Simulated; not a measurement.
`N[CH2][ZnH]` → `[CH3][Zn][NH2]`  (isomerisation)

Gas-phase electronic energies from the program, PBE0-D4/def2-TZVP geometries. CCSD(T)/CBS is the MP2 limit (def2-TZVPP, def2-QZVPP) plus CCSD(T) − MP2 in def2-TZVPP, frozen cores. Functionals use def2-TZVPP. HSE06 is defined as in plane-wave codes. Scalar relativity is left out up to krypton. Each species was taken in one conformer, which may not be the lowest.

**Question.** Is it downhill or uphill in electronic energy at CCSD(T)/CBS, and by how much? (An estimate is asked.)

**Answer.** The calculation gave: Downhill: ΔE = -1.36 eV.

**Question.** What do these levels give: r2SCAN0-D4, HSE06-D4, PBE, revPBE, BLYP, CCSD/CBS(def2)? (Estimate.)

**Answer.** The program gave: r2SCAN0-D4 -1.29, HSE06-D4 -1.23, PBE -1.24, revPBE -1.24, BLYP -1.27, CCSD/CBS(def2) -1.34 eV.

Largest T1 diagnostic among the species: 0.014.

In def2-TZVPP, CCSD(T) changes the Hartree–Fock value by −0.11 eV (the triples alone add −0.01 eV) and MP2 by −0.22 eV. Leaving LDA and LC-ωPBE aside and taking each functional with its dispersion term where it has one, the values, not all of them listed here, spread over 0.16 eV, from B2PLYP to revPBE-D4. At CCSD(T), def2-SVP lies +0.28 eV from the extrapolated value and def2-TZVPP +0.05 eV.

Wall-clock times of runs on species here (8 atoms): revPBE-D4/def2-TZVPP single point (2 runs), 1 to 2.2 s each; PBE0-D4/def2-TZVP vibrational analysis (2 runs), 43 s to 1.8 min each. They ran on 2 to 4 threads of Arm Neoverse V2. The hosts were shared with other jobs. The program was a development build.
